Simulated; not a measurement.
All-electron atom: Rf3+ in [Rn] 5f14 6f1 (not the ground configuration).

Method: scalar-relativistic Kohn-Sham, r2SCAN, spin-polarised, spherical densities, finite nucleus; open shells are filled with parallel spins first (spin-orbit coupling, left out, can overturn this in heavy ions); meta-GGA in the generalised Kohn-Sham scheme; Fermi nuclear charge, rms radius 5.95 fm (estimated from 0.836 A^(1/3) + 0.57 fm); computed with a radial shooting solver on a logarithmic mesh with Libxc functionals.

Energy parts (Ry):
part                        energy
total                  -76926.7848
kinetic                 96222.7022
electron-nucleus      -199794.6377
Hartree                 27828.4393
exchange-correlation    -1183.2886

Orbitals (lengths in bohr, moments of r in powers of bohr):
| orbital | occ. | eigenvalue (Ry) | <r> | <r^2> |
|---|---|---|---|---|
| 1s up | 1 | -11601.09 | 0.01124 | 0.0001811 |
| 1s down | 1 | -11601.09 | 0.01124 | 0.0001811 |
| 2s up | 1 | -2284.659 | 0.04711 | 0.002659 |
| 2s down | 1 | -2284.659 | 0.04711 | 0.002659 |
| 2p up | 3 | -1800.451 | 0.04576 | 0.002577 |
| 2p down | 3 | -1800.451 | 0.04576 | 0.002577 |
| 3s up | 1 | -601.7409 | 0.1221 | 0.01711 |
| 3s down | 1 | -601.7406 | 0.1221 | 0.01711 |
| 3p up | 3 | -470.5619 | 0.1294 | 0.01948 |
| 3p down | 3 | -470.5616 | 0.1294 | 0.01948 |
| 3d up | 5 | -377.7036 | 0.1187 | 0.01647 |
| 3d down | 5 | -377.7034 | 0.1187 | 0.01647 |
| 4s up | 1 | -166.3809 | 0.2614 | 0.07708 |
| 4s down | 1 | -166.3808 | 0.2614 | 0.07708 |
| 4p up | 3 | -123.6765 | 0.2872 | 0.09362 |
| 4p down | 3 | -123.6765 | 0.2872 | 0.09362 |
| 4d up | 5 | -88.10905 | 0.2967 | 0.1011 |
| 4d down | 5 | -88.10899 | 0.2967 | 0.1011 |
| 4f up | 7 | -53.13998 | 0.2851 | 0.09410 |
| 4f down | 7 | -53.13979 | 0.2851 | 0.09410 |
| 5s up | 1 | -41.26658 | 0.5272 | 0.3106 |
| 5s down | 1 | -41.26606 | 0.5272 | 0.3106 |
| 5p up | 3 | -27.50437 | 0.6009 | 0.4050 |
| 5p down | 3 | -27.50372 | 0.6009 | 0.4050 |
| 5d up | 5 | -15.05796 | 0.6887 | 0.5383 |
| 5d down | 5 | -15.05729 | 0.6887 | 0.5383 |
| 5f up | 7 | -3.66272 | 0.9292 | 1.031 |
| 5f down | 7 | -3.66111 | 0.9281 | 1.028 |
| 6s up | 1 | -8.13739 | 1.140 | 1.450 |
| 6s down | 1 | -8.13843 | 1.140 | 1.451 |
| 6p up | 3 | -4.82444 | 1.422 | 2.266 |
| 6p down | 3 | -4.82423 | 1.420 | 2.257 |
| 6d up | 0 | -2.14623 | 2.073 | 4.902 |
| 6d down | 0 | -2.11135 | 2.025 | 4.662 |
| 6f up | 1 | -0.84939 | 4.437 | 21.97 |
| 7s up | 0 | -2.16671 | 2.705 | 8.133 |
| 7s down | 0 | -2.08618 | 2.643 | 7.776 |
| 7p up | 0 | -1.52982 | 3.484 | 13.43 |
| 7f up | 0 | -0.48085 | 7.833 | 69.95 |

The highest occupied level is 6f up at -11.557 eV. The configuration is held as typed, so some empty levels lie below it. The electron density at the nucleus is 1.95e+07 e/bohr^3 (large components only). Summed over all electrons, <r^2> = 64.68 bohr^2, which gives a Langevin (diamagnetic) susceptibility term of -51.2 x 10^-6 cm^3/mol. The density falls to 0.001 e/bohr^3 at r = 4.54 bohr. Spin moment in Bohr magnetons: 1.

The run behind this took 0.45 s of wall time on one thread (processor not recorded).
